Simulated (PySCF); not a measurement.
Pb(F)(OMe) (CH3FOPb), SMILES C[O][Pb][F] (connectivity only; charge and spin as stated), neutral, multiplicity 1.

Geometry optimised at B3LYP-D3(BJ)/def2-SVP. The geometry has at least one imaginary mode, so it is a saddle point at that level. The def2 effective core potentials stand for the cores of Pb; spin–orbit coupling is left out. One conformer was computed; it need not be the lowest.

Computed with PySCF with HF/def2-TZVPD.

Symmetry labels are those of the subgroup Cs that the program uses (full group Cs).

Computed valence orbital energies around the gap with their symmetry:
```
orbital  symmetry  energy (eV)
-------  --------  -----------
HOMO−7         A"       -15.90
HOMO−6         A'       -15.89
HOMO−5         A'       -15.42
HOMO−4         A"       -15.03
HOMO−3         A'       -14.95
HOMO−2         A'       -12.62
HOMO−1         A"       -11.11
HOMO           A'       -10.75
LUMO           A"        -0.09
LUMO+1         A'         1.20
LUMO+2         A'         1.37
LUMO+3         A'         1.82
```
